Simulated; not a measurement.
Computed with an electronic-structure code on PBE0-D4/def2-TZVP structures; ΔE is electronic, products minus reactants. CBS: MP2 limit from def2 TZ/QZ plus the TZ coupled-cluster correction, frozen cores. Functionals use def2-TZVPP. For Ge outer-core shells are correlated without core-valence functions, which leaves a few kJ/mol of doubt a bond. Scalar relativity is left out up to krypton. Each species was taken in one conformer, which may not be the lowest.

Consider the isomerisation: `OC1N[B]1[GeH3]` → `[CH3][Ge]1([NH2])[BH][O]1`.

`OC1N[B]1[GeH3]`:

Z-matrix (Å, degrees):
```
C
N 1 1.445
B 1 1.565 2 53.2
O 1 1.395 2 118.3 3 113.9
H 1 1.087 2 116.2 3 -114.4
H 2 1.006 1 136.8 3 -178.6
Ge 3 2.037 1 155.3 2 173.3
H 4 0.960 1 109.4 2 -72.4
H 7 1.538 3 112.5 1 -173.2
H 7 1.538 3 110.3 1 65.6
H 7 1.539 3 109.9 1 -52.8
```

`[CH3][Ge]1([NH2])[BH][O]1`:

```xyz
11

C    -1.496   -0.603    0.423
Ge    0.329    0.072    0.413
N     1.313   -1.209   -0.408
B     0.776    2.051    0.194
O     0.110    1.734   -0.857
H    -2.183    0.193    0.707
H    -1.761   -0.965   -0.572
H    -1.584   -1.425    1.136
H     0.886   -1.804   -1.100
H     2.283   -1.035   -0.613
H     1.327    2.992    0.678
```

| level | ΔE (eV) | difference from CCSD(T)/CBS |
| --- | --- | --- |
| PBE0-D4 | -2.12 | 0.24 |
| ωB97X-V | -2.14 | 0.22 |
| PBE0 | -2.10 | 0.26 |
| HF/def2-TZVPP | -2.11 | 0.25 |
| CCSD/def2-TZVPP | -2.26 | 0.10 |
| CCSD(T)/def2-TZVPP | -2.32 | 0.04 |
| HF/def2-QZVPP | -2.11 | 0.25 |
| MP2/def2-QZVPP | -2.48 | -0.12 |
| SCS-MP2/def2-QZVPP | -2.44 | -0.08 |
| HF/CBS(def2) | -2.11 | 0.25 |
| CCSD(T)/CBS | -2.36 | 0 |

Largest T1 diagnostic among the species: 0.015.

In def2-TZVPP, CCSD(T) changes the Hartree–Fock value by −0.21 eV (the triples alone add −0.07 eV) and MP2 changes it by −0.35 eV. From PBE to PBE0 (25 % exact exchange), in def2-TZVPP and without D4, ΔE moves by +0.10 eV.

CCSD(T)/CBS has its own doubt, a few kJ/mol and more with outer-core shells, so smaller differences from it don't rank the levels.

Wall times of runs on species here (11 atoms): PBE0-D4/def2-TZVPP single point (2 runs), 2.8 to 3.6 s each; wB97X-V/def2-TZVPP single point (2 runs), 7.5 to 9.5 s each; MP2/def2-QZVPP single point (2 runs), 23 to 32 s each; PBE0-D4/def2-TZVP relaxation (2 runs), 42 to 65 s each; CCSD(T)/def2-TZVPP single point (2 runs), 3.7 to 4.6 min each. They ran on 4 threads of Arm Neoverse V1 or Arm Neoverse V2. The hosts were shared, so the times are rough. The program was a development build.
